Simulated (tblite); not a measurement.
C2H6AsB2O (doublet state).
SMILES with atom numbers: `[BH2:1][O:2][B:3]([AsH:4])[CH:5]=[CH2:6]` (hydrogens: H7, H8 on B1; H9 on As4; H10 on C5; H11, H12 on C6)
Bond orders are those of one Lewis drawing.

Computed with GFN2-xTB (tblite), gas phase: L-BFGS steps from a force-field or distance-geometry start until the largest atomic force falls under 0.01 eV/Å.

Step 107: E = -442.1494 eV
```
atom  x, y, z in Å  |  force x, y, z in eV/Å
B1      2.0985   -1.1266   -0.8058   -0.048   0.001   0.004
O2      1.1403   -0.3612   -0.3862    0.061  -0.072  -0.009
B3      0.1432    0.3125    0.1389   -0.023  -0.001   0.010
As4     0.5051    1.7406    1.5202    0.065   0.010  -0.007
C5     -1.3242   -0.0139   -0.3201   -0.098   0.010   0.036
C6     -2.4171    0.3599    0.3416    0.099   0.064  -0.096
H7      2.3532   -2.1198   -0.2097    0.007   0.058  -0.040
H8      2.7081   -0.8258   -1.7741   -0.016  -0.004   0.028
H9      2.0147    1.5718    1.4261   -0.075   0.004   0.015
H10    -1.4532   -0.6105   -1.2210   -0.009   0.005   0.073
H11    -2.3495    0.9647    1.2380    0.023  -0.047   0.002
H12    -3.4179    0.1077    0.0262    0.013  -0.026  -0.016
```

Step 108: E = -442.1510 eV
```
atom  x, y, z in Å  |  force x, y, z in eV/Å
B1      2.0963   -1.1259   -0.8144   -0.025   0.000   0.034
O2      1.1397   -0.3703   -0.3748    0.043  -0.040  -0.003
B3      0.1442    0.3057    0.1515   -0.013  -0.032  -0.018
As4     0.5021    1.7273    1.5375    0.084   0.023  -0.003
C5     -1.3216   -0.0222   -0.3102   -0.118  -0.015   0.042
C6     -2.4180    0.3706    0.3350    0.124   0.059  -0.126
H7      2.3705   -2.1188   -0.2269   -0.004   0.046  -0.042
H8      2.6926   -0.8128   -1.7861   -0.012   0.001   0.008
H9      2.0135    1.5762    1.4299   -0.085   0.002   0.018
H10    -1.4469   -0.6423   -1.1968   -0.007   0.031   0.091
H11    -2.3558    0.9983    1.2159    0.018  -0.055  -0.001
H12    -3.4154    0.1137    0.0135   -0.005  -0.021   0.000
```

Step 109: E = -442.1529 eV
```
atom  x, y, z in Å  |  force x, y, z in eV/Å
B1      2.0952   -1.1248   -0.8224   -0.013   0.010   0.069
O2      1.1380   -0.3835   -0.3618    0.027  -0.001  -0.005
B3      0.1444    0.2975    0.1624   -0.002  -0.051  -0.034
As4     0.4985    1.7165    1.5503    0.077   0.031  -0.002
C5     -1.3203   -0.0304   -0.3008   -0.088  -0.037   0.047
C6     -2.4181    0.3834    0.3267    0.104   0.059  -0.103
H7      2.3924   -2.1153   -0.2461   -0.009   0.002  -0.021
H8      2.6782   -0.7978   -1.7954   -0.004   0.020  -0.036
H9      2.0084    1.5751    1.4350   -0.062   0.001   0.022
H10    -1.4449   -0.6733   -1.1699   -0.002   0.024   0.054
H11    -2.3580    1.0312    1.1929    0.006  -0.045   0.004
H12    -3.4126    0.1209    0.0031   -0.033  -0.011   0.007
```

Task: Estimate the geometry and energy of step 110. (The exact step hangs on the optimiser's Hessian estimate; all steps are aligned on step 109, rigid shifts and turns removed.)

Result: E = -442.1544 eV, largest force 0.178 eV/Å
```
atom  x, y, z in Å  |  force x, y, z in eV/Å
B1      2.0978   -1.1165   -0.8325    0.042   0.010   0.050
O2      1.1368   -0.3941   -0.3533   -0.028   0.047   0.009
B3      0.1421    0.2858    0.1721    0.023  -0.067  -0.049
As4     0.4984    1.7022    1.5621    0.028   0.032  -0.004
C5     -1.3217   -0.0484   -0.2875   -0.153  -0.034   0.070
C6     -2.4203    0.4041    0.3146    0.155   0.030  -0.083
H7      2.4240   -2.1010   -0.2642   -0.011  -0.032  -0.012
H8      2.6636   -0.7747   -1.8113   -0.016   0.020  -0.032
H9      2.0037    1.5521    1.4509   -0.015   0.000   0.018
H10    -1.4466   -0.7295   -1.1299   -0.002   0.084   0.103
H11    -2.3627    1.0861    1.1579    0.016  -0.094  -0.079
H12    -3.4139    0.1333   -0.0048   -0.039   0.005   0.008
```

The energy changes by -0.0014 eV. The first-order estimate −F·Δx gives -0.0026 eV and the mean of the old and new forces, exact on a quadratic surface, -0.0013 eV. The step makes an angle of 85° with the force vector and moves no atom by more than 0.069 Å.

The cost below is that of the whole relaxation. On one thread, Arm Neoverse V1 (aarch64) (shared host), this took 0.68 s of wall time.
